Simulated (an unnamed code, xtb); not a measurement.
One start, two levels: C3H10Ge (intended: SMILES C[CH](C)[GeH3]), positions of C1 and Ge4 exchanged.

```xyz
14

C      0.2008     1.3883    -0.9772
C     -0.0297     0.1024     0.4760
C      1.1519    -0.8661     0.5052
Ge    -1.3498    -0.6472     0.3021
H     -1.4982    -1.3599     1.1412
H     -1.3567    -1.2108    -0.6555
H     -2.1967     0.0714     0.3024
H     -0.0582     0.6646     1.4342
H      1.0389    -1.5820     1.3471
H      1.2145    -1.4358    -0.4468
H      2.0990    -0.3045     0.6511
H      1.5273     2.1634    -0.7729
H     -0.9874     2.3834    -0.9770
H      0.2444     0.6326    -2.3297
```
Charge 0, spin multiplicity 1.

With GFN2-xTB in xtb the first stationary point (minimum) lies 21.05 eV below the start; it is the intended molecule with like atoms exchanged; point group Cs.

Q: What does PBE0/def2-TZVP, restricted in the unnamed code give from the same start?

A: The same connectivity: the first stationary point (minimum) lies 19.20 eV below the start; it is the intended molecule with like atoms exchanged; point group Cs.
Distances (Å): C1–C2 1.523, C1–H12 1.095, C1–H13 1.093, C1–H14 1.094, C2–C3 1.523, C2–Ge4 1.971, C2–H8 1.096, C3–H9 1.093, C3–H10 1.094, C3–H11 1.095, Ge4–H5 1.541, Ge4–H6 1.542, Ge4–H7 1.541; angles (°): C2–C1–H12 110.8, C2–C1–H13 112.2, C2–C1–H14 111.3, H12–C1–H13 107.6, H12–C1–H14 107.2, H13–C1–H14 107.6, C1–C2–C3 111.7, C1–C2–Ge4 110.9, C1–C2–H8 108.8, C3–C2–Ge4 110.9, C3–C2–H8 108.8, Ge4–C2–H8 105.5, C2–C3–H9 112.1, C2–C3–H10 111.3 (the first ones only). The multiplicity was held at 1; other spin states were not compared, and one may lie lower. Bonds are judged by distance (1.2 times the sum of covalent radii, 1.32 for bridging hydrogen, 1.5 where pieces are held stiffly; atoms across a flat four-ring of two O, N, S or halogen bridges, and doubly bridged s-block atoms, are not joined).
